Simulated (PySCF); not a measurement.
## One molecule, many functionals

Compound: CH₈GeOSi.
Geometry (PBE0-D3(BJ)/def2-SVP, Å), atoms numbered from 1 in this order:
```xyz
12
CH8GeOSi angstrom
C      2.360    0.280    0.272
O      0.966    0.413    0.256
Si    -0.069   -0.827   -0.162
Ge    -2.269    0.061   -0.083
H      2.763    0.023   -0.725
H      2.695   -0.496    0.986
H      2.803    1.239    0.581
H      0.250   -1.331   -1.539
H      0.080   -1.982    0.783
H     -3.285   -1.030   -0.475
H     -2.416    1.235   -1.068
H     -2.616    0.560    1.331
```

Linear-response calculations in the def2-SVPD basis (PySCF; singlets by full response, triplets Tamm–Dancoff, core orbitals frozen in the response; HF means time-dependent Hartree–Fock). 'Strongest' is the level of largest summed f among the singlets computed (10 roots, of which the last may lack a degenerate partner); it can jump between rows when another state enters that window. S1 is the lowest singlet of each run and needn't be the same state throughout; f(S1) is that of one state. Geometry: PBE0-D3(BJ)/def2-SVP, one conformer, isolated molecule. The LDA/def2-SVPD calculation is non-relativistic and has no spin–orbit coupling, an omission that weighs most on germanium.

| functional | kind | S1 (eV) | f(S1) | strongest (eV) | T1 (eV) | HOMO (eV) | gap (eV) | ionisation energy, ΔSCF (eV) |
| --- | --- | --- | --- | --- | --- | --- | --- | --- |
| LDA | LDA | 5.65 | 0.001 | 6.92 | 5.45 | -6.75 | 5.55 | 9.78 |
| PBE | GGA | 5.78 | 0.000 | 6.98 | 5.56 | -6.68 | 5.70 | 9.68 |
| PBE0 | global hybrid, 25% exact exchange | 6.62 | 0.003 | 7.65 | 5.97 | -8.10 | 7.95 | 10.04 |
| BHandHLYP | global hybrid, 50% exact exchange | 7.03 | 0.036 | 8.08 | 6.31 | -9.15 | 9.81 | 10.21 |
| CAM-B3LYP | range-separated hybrid | 6.82 | 0.031 | 7.88 | 6.17 | -9.37 | 10.16 | 10.20 |
| wB97X-D | range-separated hybrid | 6.83 | 0.030 | 8.01 | 6.22 | -9.89 | 11.45 | 10.14 |
| LC-wPBE | range-separated hybrid | 7.10 | 0.031 | 8.43 | 6.28 | -10.67 | 12.52 | 10.32 |
| HF | Hartree–Fock | 7.61 | 0.047 | 8.82 | 6.51 | -10.77 | 13.02 | not settled |

Question: What does B3LYP (global hybrid, 20% exact exchange) give?

Answer: S1 (eV) 6.53, f(S1) 0.002, strongest (eV) 7.45, T1 (eV) 6.00, HOMO (eV) -7.90, gap (eV) 7.55, ionisation energy, ΔSCF (eV) 9.99. S1 runs from 5.65 eV (LDA) to 7.61 eV (HF), a spread of 1.96 eV, while the orbital gap spreads over 7.5 eV. Along PBE (0%), B3LYP (20%), PBE0 (25%), BHandHLYP (50%), HF (100%) S1 rises with the share of exact exchange. −ε(HOMO) comes closest to its own ΔSCF ionisation energy with wB97X-D (-0.25 eV) and misses most with LDA (-3.02 eV). 'Not settled' means that the ion's SCF failed to converge or may have ended in another state than the lowest.

Without π bonds the low states are Rydberg-like; a valence basis with one diffuse set may place them up to an eV too high.

Time and hardware: 9 timed runs behind this (inputs of 12 atoms) needed 15 s to 2 min of wall time each (median 87 s), on one thread of Arm Neoverse V1. Of these: TDDFT HF/def2-SVPD, 15 s; TDDFT wB97X-D/def2-SVPD, 81 s; TDDFT LDA/def2-SVPD, 87 s; TDDFT PBE/def2-SVPD, 93 s; TDDFT LC-wPBE/def2-SVPD, 96 s; TDDFT PBE0/def2-SVPD, 2 min. The times give a sense of scale, and aren't a controlled comparison. The hosts were shared, so the times are rough.
